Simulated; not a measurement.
Coulomb parameter of the 5f shell of the neptunium ion Np3+ in the model configuration [Rn] 5f2.5 7p1.5, as a second difference U = [E(n + 0.5) + E(n - 0.5) - 2 E(n)] / (0.5)^2 with all orbitals relaxed. "Bare": the charge of the atom changes with n. "Screened": the 7p shell takes up the change at fixed total charge, which measures U(5f,5f) + U(7p,7p) - 2 U(5f,7p). Calculated with a radial shooting solver on a logarithmic mesh with Libxc functionals: scalar-relativistic Kohn-Sham, PBE, spin-unpolarised, spherical densities, point nucleus.

case,configuration,E - E(n) (eV)
start,[Rn] 5f2.5 7p1.5,0.000
bare +0.5,[Rn] 5f3 7p1.5,-16.972
bare -0.5,[Rn] 5f2 7p1.5,20.617
screened +0.5,[Rn] 5f3 7p1,-8.438
screened -0.5,[Rn] 5f2 7p2,9.774

U(bare) = 14.579 eV, U(screened by 7p) = 5.343 eV, against the Slater integral F0(5f,5f) = 19.699 eV with frozen orbitals.

Cost: 5 timed runs behind this needed 0.25 to 0.26 s of wall time each (median 0.26 s), on one thread (processor not recorded).
